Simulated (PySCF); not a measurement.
# A survey of 29Si NMR shifts

No solvent model, non-relativistic Hamiltonian, one conformer, averaged over atoms made equivalent by symmetry, fast rotation or ring inversion. Coordinates at the GFN2-xTB level; shielding tensors at PBE0/pcSseg-1 (GIAO); PySCF.

Shieldings were converted by a linear fit to measured shifts: 29Si (scatter 8.9 ppm rms, 25.8 ppm with the 6 outliers that the fit left out vs TMS, solution or neat liquid). Occasional misses reach two or three times the rms, and more in compound classes unlike the fitted ones.

**Question.** Give the 29Si shifts of `N#CC[SiH2][Si@@]1([SiH3])[SiH2]CS1`, `FC(F)[C@@]1(F)[SiH2][C@H]1N[SiH3]`, `COCC(=O)O[SiH2]Cl`, `CO[Si@H](Cl)OC(C)=O`.

**Answer.** 
| compound | environment | δ (ppm) |
| --- | --- | --- |
| [N:1]#[C:2][CH2:3][SiH2:4][Si@@:5]1([SiH3:6])[SiH2:7][CH2:8][S:9]1 | Si5: silicon bonded to S, 3 Si, in a 4-membered ring | -22.5 |
| [N:1]#[C:2][CH2:3][SiH2:4][Si@@:5]1([SiH3:6])[SiH2:7][CH2:8][S:9]1 | Si7: silicon bonded to C, Si, 2 H, in a 4-membered ring | -32.5 |
| [N:1]#[C:2][CH2:3][SiH2:4][Si@@:5]1([SiH3:6])[SiH2:7][CH2:8][S:9]1 | Si4: silicon bonded to C, Si, 2 H | -62.1 |
| [N:1]#[C:2][CH2:3][SiH2:4][Si@@:5]1([SiH3:6])[SiH2:7][CH2:8][S:9]1 | Si6: silicon bonded to Si, 3 H | -94.5 |
| [F:1][CH:2]([F:3])[C@@:4]1([F:5])[SiH2:6][C@H:7]1[NH:8][SiH3:9] | Si9: silicon bonded to N, 3 H | -54.3 |
| [F:1][CH:2]([F:3])[C@@:4]1([F:5])[SiH2:6][C@H:7]1[NH:8][SiH3:9] | Si6: silicon bonded to 2 C, 2 H, in a 3-membered ring | -106.1 |
| COCC(=O)O[SiH2]Cl | silicon bonded to Cl, O, 2 H | -17.1 |
| CO[Si@H](Cl)OC(C)=O | silicon bonded to Cl, 2 O, H | -38.7 |

**Question.** Order these by 29Si shift, lowest first.
A. CO[Si](Cl)(C=O)OC
B. CO[C@@H]1CO[Si@H](Cl)O1
C. C=CCN[SiH2]N
D. C[Si]1(Cl)OCOCO1

**Answer.** A (-71.3 ppm, silicon bonded to C, Cl, 2 O), C (-34.6 ppm, silicon bonded to 2 N, 2 H), D (-26.5 ppm, silicon bonded to C, Cl, 2 O, in a 6-membered ring), B (-13.5 ppm, silicon bonded to Cl, 2 O, H, in a 5-membered ring).

Cost: 8 timed runs behind this (PBE0/pcSseg-1 NMR shielding; inputs of 15 to 20 atoms) took 37 to 89 s of wall time each (median 54 s), on one thread of Arm Neoverse N1 or Arm Neoverse V2. The hosts were shared with other jobs.
